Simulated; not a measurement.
The gradient vanishes at this geometry of [Mo(O)3]+.

```xyz
4

Mo    -0.0069     0.0007    -0.0065
O     -1.1898    -1.1456    -0.2216
O     -0.1689     1.2911    -1.0401
O      1.3657    -0.1462     1.2682
```
Charge +1, spin multiplicity 2.

Task: Is this stationary point a minimum or a saddle point for B3LYP (VWN5)-D3(BJ)/def2-TZVP with def2 ECPs, unrestricted? Give the evidence from the Hessian.

Result: First-order saddle, 210i cm⁻¹. Vibrational wavenumbers (cm⁻¹): 210i, 212, 331, 699, 1046, 1065. The lowest imaginary mode moves mainly O2, O3, O4, Mo1. Stepping along it and relaxing lowers the energy by 13.2 kcal/mol: the bonds are kept (that point against this one: Mo–O 1.67/1.84 against 1.66/1.88 Å; sorted bond angles differing by up to 19°, as the planar ion becomes pyramidal), and the point group is then Cs (minimum). The finite-difference Hessian keeps the D3 coordination weights fixed. At the final point <S²> = 0.77. Spin–orbit coupling is left out, which matters for heavy atoms. The multiplicity was held at 2; other spin states were not compared, and one may lie lower.
